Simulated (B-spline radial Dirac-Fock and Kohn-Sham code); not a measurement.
**Electron momentum distribution of Sg³¹⁺: Compton profiles**

System: Sg³¹⁺ in the configuration [Xe] 4f14 5d7 (predicted ground configuration).

Input of the calculation (task.json; shells as n, l, electrons):

```json
{"items": [{
  "Z": 106,
  "q": 31,
  "cfg": [[1, 0, 2], [2, 0, 2], [2, 1, 6], [3, 0, 2], [3, 1, 6], [3, 2, 10], [4, 0, 2], [4, 1, 6], [4, 2, 10], [4, 3, 14], [5, 0, 2], [5, 1, 6], [5, 2, 7]],
  "A": 269,
  "rrms": 5.9666,
  "do": ["scatter"],
  "s": [0.0, 0.08, 0.09, 0.1, 0.12, 0.14, 0.17, 0.2, 0.23, 0.27, 0.31, 0.36, 0.42, 0.5, 0.58, 0.68, 0.79, 0.92, 1.08, 1.26, 1.47, 1.72, 2.01],
  "pz": [0, 0.1, 0.2, 0.3, 0.4, 0.5, 0.6, 0.8, 1.0, 1.2, 1.4, 1.6, 1.8, 2.0, 2.5, 3.0, 4.0, 5.0, 7.0, 10.0, 15.0, 20.0, 30.0, 40.0, 60.0, 100.0],
  "hv_scatter": [1000, 5000, 8047.8, 10000, 17479.3, 50000, 100000, 200000]
}]}
```

Launch: `python xray_run.py task.json out`

Level of theory: the impulse approximation on Dirac-Fock orbitals of the configuration average with a finite nucleus; a radial B-spline solver. pz is in atomic units of momentum; subshell profiles are per electron, for a selection of subshells; open shells are spread over both j values by their weights.

```csv
pz,J total,J 3s1/2,J 3p3/2,J 3d5/2,J 5d5/2
0,3.785,0.0468,0.0317,0.0212,0.0935
0.4,3.776,0.0468,0.0317,0.0212,0.0935
0.5,3.770,0.0467,0.0317,0.0212,0.0935
0.6,3.764,0.0467,0.0317,0.0212,0.0935
0.8,3.746,0.0465,0.0317,0.0212,0.0935
1,3.724,0.0463,0.0317,0.0212,0.0935
1.2,3.695,0.0461,0.0317,0.0212,0.0934
1.4,3.661,0.0459,0.0317,0.0212,0.0933
1.6,3.621,0.0456,0.0317,0.0212,0.0930
1.8,3.574,0.0452,0.0316,0.0212,0.0926
2,3.520,0.0449,0.0316,0.0212,0.0919
2.5,3.359,0.0438,0.0316,0.0212,0.0887
3,3.164,0.0425,0.0315,0.0212,0.0827
4,2.724,0.0395,0.0313,0.0212,0.0622
5,2.318,0.0359,0.0308,0.0211,0.0378
7,1.780,0.0279,0.0290,0.0210,0.0101
10,1.251,0.0167,0.0239,0.0204,0.00688
15,0.6578,0.00603,0.0127,0.0173,0.00203
20,0.3858,0.00362,0.00505,0.0124,0.000609
30,0.1625,0.00310,0.00145,0.00457,0.000448
40,0.08098,0.00146,0.00135,0.00140,0.000170
60,0.02750,0.000175,0.000586,0.000139,1.76e-05
100,0.007048,9.75e-05,6.11e-05,3.42e-06,< 1e-6
```

J(0) = 3.785. The 5p3/2 subshell gives the largest part, 12 %.

Mean momentum ⟨p⟩ by subshell (a.u.): 1s1/2 152, 2s1/2 53.6, 2p1/2 68.5, 2p3/2 49.0, 3s1/2 25.6, 3p1/2 30.4, 3p3/2 24.6, 3d3/2 29.4, 3d5/2 28.0, 4s1/2 13.9, 4p1/2 15.6, 4p3/2 13.3, 4d3/2 15.1, 4d5/2 14.5, 4f5/2 16.2, 4f7/2 15.9, 5s1/2 7.81, 5p1/2 8.51, 5p3/2 7.57, 5d3/2 8.19, 5d5/2 7.95.
